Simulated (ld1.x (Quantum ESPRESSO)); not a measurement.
**curium: variants of one TM semilocal potential**

Base potential:

- Element: curium (Cm)
- Generator: ld1.x (Quantum ESPRESSO) 7.5
- Type: norm-conserving Troullier–Martins (semilocal form)
- Functional: PBE
- Relativity: scalar-relativistic
- Frozen core: [Xe] 4f14 5d10 5f7
- Valence charge: 11
- Reference configuration: 6s2 6p6 6d1 7s0 7p0 (charge +2)
- Partial waves: 6p (bound): rc 2.15 bohr; 6d (bound): rc 2.05 bohr; 6s (bound): rc 1.95 bohr
- Local potential: the s channel
- Core correction: none

Cutoffs, loose and tight: the cutoffs (Ry, on a coarse ladder) from which the occupation-weighted sum of valence levels, in a spherical-Bessel basis at the reference potential, stays within 10 and 1 mRy of its value at 400 Ry. They do not see the model core or the augmentation charge, which bear on the density cutoff. Test errors are all-electron minus pseudo excitation energies from the reference, over the configurations 6s2 6p6 6d1 7s2 7p0; 6s2 6p6 6d1 7s1 7p0; 6s2 6p6 6d0 7s0 7p0; 6s2 6p6 6d1 7s1 7p1; 6s2 6p6 6d1 7s0 7p2; 6s2 6p6 6d1.5 7s1.5 7p0; 6s2 6p6 6d1 7s0 7p1. A dash means not determined; rows that change the core or the reference have their own tests. The largest error is taken over the tests solved by every variant that gives reliable tests at all: 6s2 6p6 6d0 7s0 7p0; 6s2 6p6 6d1 7s1 7p0; 6s2 6p6 6d1 7s2 7p0; 6s2 6p6 6d1.5 7s1.5 7p0.

A true bound ghost makes a file unfit for plane-wave use even where its test errors are small: the radial tests pick states by their node count and pass the ghost by. Where a test does run into it, the solver fails or the error is huge.

Cutoffs are not given where the Bessel-basis levels miss the radial ones by over 6 mRy, ghosts where they miss by over 20 mRy; a channel whose overlap is not positive is not tested.

In the semilocal form every listed channel keeps its own potential, so the choice of the local channel does not act on these tests. It acts once the file is put into the separable form.

A semilocal file is local in each channel, so a ghost entry of none says nothing of the separable form that plane-wave codes build from it.

```tsv
change	outcome	cutoff, loose	cutoff, tight	bound ghosts	largest test error (meV)
base	generated	45 Ry	70 Ry	none	+1515
core correction a·sin(br)/r model core inside 0.86 bohr	generated	45 Ry	70 Ry	none	+1363
type ultrasoft, which also changes the form from semilocal to separable; waves now 6s (bound): rcut 1.70, rcutus 1.95 bohr; 7s (bound): rcut 1.70, rcutus 1.95 bohr; 6p (bound): rcut 2.10, rcutus 2.15 bohr; 7p (bound): rcut 2.10, rcutus 2.15 bohr; 6d (bound): rcut 1.80, rcutus 2.05 bohr; 6d channel at 1.1 Ry: rcut 1.80, rcutus 2.05 bohr; local potential all-electron potential smoothed inside 2.05 bohr (lloc = -1); augmentation PSQ, inside the norm-conserving radii	failed: chargeps: negative rho	–	–	–	–
wave 6d (bound): rc 2.05 bohr becomes 6d (bound): rc 1.26 bohr	generated	–	–	d	+1556
wave 6p (bound): rc 2.15 bohr becomes 6p (bound): rc 2.28 bohr	generated	40 Ry	70 Ry	none	+1515
wave 6s (bound): rc 1.95 bohr becomes 6s (bound): rc 1.92 bohr	generated	45 Ry	70 Ry	none	+1515
local potential the p channel	generated	45 Ry	70 Ry	none	+1515
reference 6s2 6p6 6d2 7s1 7p0	generated, misses its reference levels by 0.71 eV	45 Ry	70 Ry	none	-1275 over the solved tests; 1 of 7 tests not solved or not reliable
core correction a·sin(br)/r model core inside 1.50 bohr	generated	45 Ry	70 Ry	none	+1368
core correction a·sin(br)/r model core inside 0.76 bohr	generated	45 Ry	70 Ry	none	+1363
core correction a·sin(br)/r model core inside 1.94 bohr	generated	45 Ry	70 Ry	none	+1375
core correction a·sin(br)/r model core inside 1.82 bohr	generated	45 Ry	70 Ry	none	+1373
```

(1) What comes out with this change to the base: all radii scaled by about 0.80 (s 1.56, p 1.72, d 1.64 bohr)?

Answers

(1) outcome: generated; cutoff, loose: 70 Ry; cutoff, tight: 110 Ry; bound ghosts: none; largest test error (meV): +302.

Timing: 13 timed runs behind this (1 unconverged or failed) lasted 0.22 to 4.4 s of wall time each (median 2.7 s), on one thread (processor not recorded).
